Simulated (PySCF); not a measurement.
Cu(SMe2)(SiH3), C2H9CuSSi (singlet state).
SMILES: `C[S](C)->[Cu][SiH3]`

The closed-shell ground state was solved at several levels (PySCF, density fitting, gas phase, non-relativistic). Geometry: PBE0-D3(BJ)/def2-SVP; no solvent, vibrations or thermal averaging.

| level | basis functions | HOMO (eV) | LUMO (eV) | gap (eV) | dipole (D) |
| --- | --- | --- | --- | --- | --- |
| wB97X-D/def2-SVPD | 197 | -7.75 | 0.91 | 8.66 | 7.75 |
| PBE0/pcSseg-1 (pcSseg-2 on Cu) | 200 | -6.03 | -0.35 | 5.68 | 7.61 |
| B3LYP/pcSseg-1 (pcSseg-2 on Cu) | 200 | -5.87 | -0.56 | 5.31 | 7.46 |

What might PBE/pcSseg-1 (pcSseg-2 on Cu) (200 basis functions) give for the same quantities?

HOMO -5.08 eV, LUMO -1.25 eV, gap 3.83 eV, dipole 7.13 D.

Over all these levels, which gives the widest orbital gap and which the narrowest?

wB97X-D/def2-SVPD (range-separated hybrid) has the widest, 8.66 eV, and PBE/pcSseg-1 (pcSseg-2 on Cu) (GGA) the narrowest, 3.83 eV. Functional and basis both differ between the two, so the spread mixes both effects.

In the pcSseg-1 (pcSseg-2 on Cu) basis, how does the gap go with the fixed share of exact exchange?

PBE (0 %) 3.83 eV; B3LYP (20 %) 5.31 eV; PBE0 (25 %) 5.68 eV. Each rise in the share widens the gap here.

How far do the dipole and the HOMO energy spread over the levels?

The dipole runs from 7.13 to 7.75 D (mean 7.49 D) and the HOMO from -7.75 to -5.08 eV.

Wall times with 14 atoms in the input: B3LYP/pcSseg-1 Cu:pcSseg-2 NMR shielding, 34 s; PBE/pcSseg-1 Cu:pcSseg-2 NMR shielding, 49 s; PBE0/pcSseg-1 Cu:pcSseg-2 NMR shielding, 63 s; TDDFT wB97X-D/def2-SVPD, 75 s. They ran on one thread of Arm Neoverse V1. The times give a sense of scale, and aren't a controlled comparison. The hosts were shared, so the times are rough.
